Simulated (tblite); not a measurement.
Compound: C₆H₁₁PSe.
Numbering: `[CH3:1][C:2]1=[C:3]([CH3:4])[P@@H:5](=[Se:6])[CH2:7][CH2:8]1` (hydrogens: H9, H10, H11 on C1; H12, H13, H14 on C4; H15 on P5; H16, H17 on C7; H18, H19 on C8)

Computed with GFN2-xTB (tblite), gas phase: L-BFGS steps from a force-field or distance-geometry start until the largest atomic force falls under 0.01 eV/Å.

Step 11: E = -657.7595 eV
```
atom  x, y, z in Å  |  force x, y, z in eV/Å
C1      0.3531    2.1712    0.0819   -0.013  -0.036   0.004
C2     -0.1090    0.7537    0.0633   -0.023  -0.006  -0.042
C3      0.6509   -0.3104   -0.2175    0.024   0.043  -0.029
C4      2.1112   -0.3811   -0.5036    0.021   0.006   0.000
P5     -0.3449   -1.8321   -0.1340    0.068   0.173  -0.063
Se6     0.6032   -3.6206    0.3033   -0.051  -0.084   0.122
C7     -1.5991   -0.9816    0.9163    0.006  -0.027  -0.049
C8     -1.5576    0.4437    0.3604   -0.015   0.039   0.025
H9      0.3070    2.5647    1.0973    0.008   0.001   0.009
H10     1.3728    2.2507   -0.2825    0.007   0.022   0.019
H11    -0.2928    2.7902   -0.5393   -0.025  -0.021  -0.010
H12     2.6842    0.1110    0.2808    0.013   0.026  -0.002
H13     2.4062   -1.4294   -0.5351    0.051  -0.028  -0.017
H14     2.3672    0.0799   -1.4573   -0.041   0.010  -0.014
H15    -1.0171   -1.8204   -1.3639   -0.032  -0.063  -0.066
H16    -2.5861   -1.4400    0.8911   -0.047  -0.025  -0.027
H17    -1.2206   -1.0123    1.9440   -0.065   0.015   0.002
H18    -2.1377    0.5049   -0.5676    0.043  -0.083  -0.033
H19    -2.0007    1.1669    1.0432    0.070   0.039   0.170
```

Step 12: E = -657.7631 eV
```
atom  x, y, z in Å  |  force x, y, z in eV/Å
C1      0.3532    2.1708    0.0821   -0.012  -0.013   0.002
C2     -0.1069    0.7543    0.0621   -0.051  -0.008  -0.017
C3      0.6526   -0.3081   -0.2226    0.012  -0.008  -0.031
C4      2.1123   -0.3799   -0.5080    0.029   0.010   0.008
P5     -0.3405   -1.8305   -0.1343   -0.030   0.165  -0.019
Se6     0.5909   -3.6243    0.3153   -0.028  -0.074   0.114
C7     -1.6002   -0.9817    0.9164    0.047  -0.051  -0.085
C8     -1.5554    0.4462    0.3619   -0.044  -0.024   0.051
H9      0.3054    2.5640    1.0964    0.007   0.010   0.044
H10     1.3719    2.2542   -0.2813    0.039   0.017   0.005
H11    -0.2938    2.7880   -0.5380   -0.043   0.003  -0.033
H12     2.6780    0.1145    0.2790    0.056   0.030   0.010
H13     2.4092   -1.4277   -0.5376    0.045  -0.027  -0.012
H14     2.3727    0.0807   -1.4602   -0.048   0.017  -0.026
H15    -1.0162   -1.8227   -1.3616   -0.026  -0.063  -0.083
H16    -2.5881   -1.4433    0.8835    0.024   0.017  -0.013
H17    -1.2219   -1.0195    1.9459   -0.104   0.036  -0.051
H18    -2.1345    0.5085   -0.5676    0.042  -0.078   0.005
H19    -1.9985    1.1658    1.0495    0.087   0.040   0.131
```

Step 13: E = -657.7666 eV
```
atom  x, y, z in Å  |  force x, y, z in eV/Å
C1      0.3531    2.1703    0.0822   -0.009   0.022   0.001
C2     -0.1058    0.7549    0.0605   -0.052  -0.005   0.013
C3      0.6546   -0.3056   -0.2281   -0.004  -0.042  -0.025
C4      2.1140   -0.3787   -0.5122    0.032   0.015   0.012
P5     -0.3363   -1.8269   -0.1352   -0.103   0.061   0.010
Se6     0.5778   -3.6283    0.3291   -0.027  -0.019   0.094
C7     -1.6009   -0.9826    0.9152    0.061  -0.050  -0.094
C8     -1.5540    0.4483    0.3643   -0.047  -0.069   0.062
H9      0.3040    2.5633    1.0962    0.004   0.013   0.058
H10     1.3717    2.2580   -0.2800    0.046   0.010  -0.004
H11    -0.2956    2.7858   -0.5372   -0.046   0.021  -0.043
H12     2.6731    0.1185    0.2773    0.090   0.028   0.011
H13     2.4131   -1.4265   -0.5402    0.031  -0.007  -0.005
H14     2.3768    0.0818   -1.4636   -0.046   0.020  -0.030
H15    -1.0158   -1.8264   -1.3610   -0.012  -0.056  -0.082
H16    -2.5897   -1.4464    0.8756    0.083   0.047  -0.007
H17    -1.2251   -1.0258    1.9468   -0.124   0.046  -0.090
H18    -2.1306    0.5102   -0.5676    0.026  -0.055   0.051
H19    -1.9943    1.1653    1.0586    0.095   0.023   0.069
```

Task: Estimate the geometry and energy of step 14. (The exact step hangs on the optimiser's Hessian estimate; all steps are aligned on step 13, rigid shifts and turns removed.)

Result: E = -657.7701 eV, largest force 0.158 eV/Å
```
atom  x, y, z in Å  |  force x, y, z in eV/Å
C1      0.3529    2.1704    0.0824   -0.007   0.049   0.002
C2     -0.1055    0.7552    0.0591   -0.021  -0.002   0.038
C3      0.6564   -0.3033   -0.2337   -0.019  -0.056  -0.008
C4      2.1165   -0.3772   -0.5159    0.023   0.018   0.013
P5     -0.3337   -1.8229   -0.1362   -0.126  -0.079   0.011
Se6     0.5640   -3.6317    0.3443   -0.032   0.047   0.070
C7     -1.6009   -0.9841    0.9125    0.045  -0.025  -0.075
C8     -1.5534    0.4493    0.3677   -0.017  -0.074   0.051
H9      0.3028    2.5628    1.0969   -0.001   0.009   0.047
H10     1.3722    2.2617   -0.2786    0.024   0.001  -0.005
H11    -0.2982    2.7838   -0.5372   -0.031   0.028  -0.035
H12     2.6702    0.1229    0.2758    0.106   0.017  -0.004
H13     2.4177   -1.4254   -0.5429    0.016   0.023   0.002
H14     2.3796    0.0832   -1.4674   -0.040   0.018  -0.023
H15    -1.0156   -1.8314   -1.3621    0.006  -0.045  -0.067
H16    -2.5899   -1.4487    0.8677    0.105   0.055  -0.011
H17    -1.2306   -1.0308    1.9461   -0.117   0.042  -0.097
H18    -2.1263    0.5104   -0.5668   -0.005  -0.021   0.090
H19    -1.9880    1.1650    1.0690    0.090  -0.005   0.002
```

The energy changes by -0.0035 eV. The first-order estimate −F·Δx gives -0.0048 eV and the mean of the old and new forces, exact on a quadratic surface, -0.0035 eV. The step makes an angle of 66° with the force vector and moves no atom by more than 0.021 Å.

What follows is the cost of the whole relaxation. Time: 0.76 s. Hardware: Arm Neoverse V1, one thread, no GPU (shared host).
